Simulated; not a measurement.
C3H2, SMILES `[C]=C=C` (lower singlet) (charge 0, multiplicity 1). This singlet lies 1.68 eV below the relaxed triplet at the level frozen-core fic-MRCISD+Q@CASSCF(2e,2o)/cc-pVTZ.

Cartesian coordinates (Å):
```xyz
5

C      2.0252    -0.0050     0.7261
C      0.7583    -0.0033     0.5417
C     -0.5481    -0.0015     0.3509
H     -1.0937     0.9160     0.1465
H     -1.1318    -0.9175     0.3904
```
Charge 0, spin multiplicity 1.

The restricted HF start is unstable towards unrestricted orbitals.

Q: Give the natural occupations of the active orbitals, the CASSCF energy and the corrected energy for frozen-core SC-NEVPT2@CASSCF(2e,2o)/cc-pVTZ // B3LYP-D3(BJ)/def2-TZVP.

A: 
```json
{
 "natural_occupations": "1.89, 0.11",
 "CASSCF energy": "-114.6623 Ha",
 "corrected_energy": "-115.0621 Ha"
}
```
